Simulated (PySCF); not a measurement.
The aim was a calculation of FS, charge -1, singlet, at a GFN2-xTB geometry (a state made from the parent by changing its charge) with M062X/6-31G*, TDA (PySCF).

Here is a job for PySCF.
```python
from pyscf import gto, scf, dft, tdscf

mol = gto.M(
    atom='''
F    -0.000000   -0.000000   -1.116780
S     0.000000    0.000000    0.628189
''',
    basis='sto-3g',
    charge=-1,
    spin=0,
    verbose=4,
)

mf = dft.RKS(mol)
mf.xc = 'm062x'
mf.kernel()
td = mf.TDA()
td.nstates = 5
td.kernel()
td.analyze()
```

What the program printed (banner, timings and long lists left out):

```
PySCF version 2.14.0

[INPUT] verbose = 4
[INPUT] num. atoms = 2
[INPUT] num. electrons = 26
[INPUT] charge = -1
[INPUT] spin (= nelec alpha-beta = 2S) = 0
[INPUT] symmetry False subgroup None
[INPUT] Mole.unit = angstrom
[INPUT] Symbol           X                Y                Z      unit          X                Y                Z       unit  Magmom
[INPUT]  1 F      0.000000000000   0.000000000000  -1.116780000000 AA    0.000000000000   0.000000000000  -2.110408341392 Bohr   0.0
[INPUT]  2 S      0.000000000000   0.000000000000   0.628189000000 AA    0.000000000000   0.000000000000   1.187105164464 Bohr   0.0

nuclear repulsion = 43.6692676904174
number of shells = 8
number of NR pGTOs = 42
number of NR cGTOs = 14
basis = sto-3g
ecp = {}

******** <class 'pyscf.dft.rks.RKS'> ********
method = RKS
initial guess = minao
damping factor = 0
level_shift factor = 0
DIIS = <class 'pyscf.scf.diis.CDIIS'>
diis_start_cycle = 1
diis_space = 8
diis_damp = 0
SCF conv_tol = 1e-09
SCF conv_tol_grad = None
SCF max_cycles = 50
direct_scf = True
direct_scf_tol = 1e-13
XC library pyscf.dft.libxc version 7.1.2
    S. Lehtola, C. Steigemann, M. J. T. Oliveira, and M. A. L. Marques,  SoftwareX 7, 1–5 (2018)
XC functionals = m062x
    Y. Zhao and D. G. Truhlar,  Theor. Chem. Acc. 120, 215 (2008)
    Y. Zhao and D. G. Truhlar,  Theor. Chem. Acc. 120, 215 (2008)
radial grids:
    Treutler-Ahlrichs [JCP 102, 346 (1995); DOI:10.1063/1.469408] (M4) radial grids

becke partition: Becke, JCP 88, 2547 (1988); DOI:10.1063/1.454033
pruning grids: <function nwchem_prune>
grids dens level: 3
symmetrized grids: False
atomic radii adjust function: <function treutler_atomic_radii_adjust>
small_rho_cutoff = 0
Set gradient conv threshold to 3.16228e-05
Initial guess from minao.
tot grids = 33144
init E= -491.676408139812
  HOMO = -0.228948475187799  LUMO = -0.034236574962956  gap/eV = 5.29838
cycle= 1 E= -491.932066327149  delta_E= -0.256  |g|= 0.151  |ddm|=  2.1
  HOMO = 0.257646778979436  LUMO = 0.645775406932959  gap/eV = 10.56152
cycle= 2 E= -491.939100835873  delta_E= -0.00703  |g|= 0.0922  |ddm|= 0.421
  HOMO = 0.266433447116646  LUMO = 0.634943799357986  gap/eV = 10.02768
cycle= 3 E= -491.943123483631  delta_E= -0.00402  |g|= 0.00404  |ddm|= 0.163
  HOMO = 0.266145170431288  LUMO = 0.636340417343237  gap/eV = 10.07353
cycle= 4 E= -491.943131947521  delta_E= -8.46e-06  |g|= 9.43e-05  |ddm|= 0.00759
  HOMO = 0.266170176313041  LUMO = 0.636348856184581  gap/eV = 10.07307
cycle= 5 E= -491.943131950769  delta_E= -3.25e-09  |g|= 8.16e-07  |ddm|= 0.000125
  HOMO = 0.266170505094578  LUMO = 0.636348678503152  gap/eV = 10.07306
cycle= 6 E= -491.943131950769  delta_E=    0  |g|= 5.13e-09  |ddm|= 1.02e-06
  HOMO = 0.266170505194332  LUMO = 0.636348687563218  gap/eV = 10.07306
Extra cycle  E= -491.943131950769  delta_E= -1.14e-13  |g|= 1.46e-09  |ddm|= 8.61e-09
converged SCF energy = -491.943131950769

******** <class 'pyscf.tdscf.rks.TDA'> for <class 'pyscf.dft.rks.RKS'> ********
nstates = 5 singlet
deg_eia_thresh = 1.000e-03
wfnsym = None
conv_tol = 1e-05
eigh lindep = 1e-12
eigh level_shift = 0
eigh max_cycle = 100

Excitation energies (eV)
[ 4.94713929  4.94713929  9.12117551  9.12117551 17.38585175]

** Singlet excitation energies and oscillator strengths **
Excited State   1:      4.94714 eV    250.62 nm  f=0.0077
      12 -> 14       -0.70253
Excited State   2:      4.94714 eV    250.62 nm  f=0.0077
      13 -> 14        0.70253
Excited State   3:      9.12118 eV    135.93 nm  f=0.0014
      11 -> 14        0.70243
Excited State   4:      9.12118 eV    135.93 nm  f=0.0014
      10 -> 14       -0.70243
Excited State   5:     17.38585 eV     71.31 nm  f=1.9190
       8 -> 14       -0.17623
       9 -> 14        0.68194

** Transition electric dipole moments (AU) **
state          X           Y           Z        Dip. S.      Osc.
  1         0.2434     -0.0679     -0.0000      0.0639      0.0077
  2        -0.0679     -0.2434     -0.0000      0.0639      0.0077
  3        -0.0336     -0.0710     -0.0000      0.0062      0.0014
  4         0.0710     -0.0336      0.0000      0.0062      0.0014
  5        -0.0000      0.0000     -2.1225      4.5052      1.9190

** Transition velocity dipole moments (imaginary part, AU) **
state          X           Y           Z        Dip. S.      Osc.
  1        -0.0650      0.0181      0.0000      0.0046      0.0167
  2         0.0181      0.0650     -0.0000      0.0046      0.0167
  3        -0.0358     -0.0757     -0.0000      0.0070      0.0140
  4         0.0757     -0.0358      0.0000      0.0070      0.0140
  5        -0.0000      0.0000     -0.6262      0.3921      0.4092

** Transition magnetic dipole moments (imaginary part, AU) **
state          X           Y           Z
  1        -0.1890     -0.6774      0.0000
  2        -0.6774      0.1890      0.0000
  3        -0.6999      0.3314      0.0000
  4        -0.3314     -0.6999      0.0000
  5         0.0000      0.0000     -0.0000
```

Problem. Why isn't this the intended calculation, and what should change?

Solution. A minimal basis was used for excited states. The run ends without an error and gives excitation energies of 4.95, 4.95, 9.12, 9.12, 17.39 eV, where the correct input gives 3.27, 3.27, 8.36, 8.36, 11.56 eV. Mend: 6-31G*.
```diff
 ''',
-    basis='sto-3g',
+    basis='6-31g*',
     charge=-1,
```
